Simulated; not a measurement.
A made-up structure of CH3OSSi (charge -1), singlet:

```
7
angstrom
O -1.0469 1.0592 -0.9727
Si 0.9441 -1.5043 -1.0886
C 0.7450 -0.6376 0.3362
S -0.0949 0.9680 0.4199
H -0.8192 0.2790 -1.5087
H -0.9373 0.8311 1.4788
H 1.3074 -0.9795 1.2116
```

It is relaxed with PBE-D4/def2-SVPD and then PBE0-D4/def2-TZVPD. Atoms count as bonded within 1.22 times the sum of their covalent radii (H–H: 0.88 Å). The end point is not checked to be a true minimum.

**Question.** Does its bonding change? (Judge from chemistry; the calculation decides.)

**Answer.** The calculation gives: Yes. Formed: Si2–H5; broken: O1–H5.

Where it ends: The first stage lowers the energy by 2.71 eV in 33 steps. It ends as CH₃OSSi ([O][SH][CH][SiH]), total charge -1:
| atom | x (Å) | y (Å) | z (Å) |
| --- | --- | --- | --- |
| O1 | -0.1014 | 2.2523 | 0.2994 |
| Si2 | 0.4470 | -1.6353 | -0.9553 |
| C3 | 0.7604 | -0.3275 | 0.1965 |
| S4 | -0.3379 | 0.8605 | 0.8214 |
| H5 | -1.0030 | -1.2114 | -1.3080 |
| H6 | -1.3832 | 0.3338 | 0.1033 |
| H7 | 1.7164 | -0.2565 | 0.7193 |

Labels in which every atom is bracketed show which atoms are joined, not bond orders.

For scale, one of the runs: PBE0-D4/def2-TZVPD relaxation, 193 basis functions, launched by `dft run in.yaml --threads 2 --pin off --events-out ev --progress --plain --max-ram 4352MiB`. The run took about 53 s on 2 CPU threads of an Intel Xeon Platinum 8259CL (shared host).
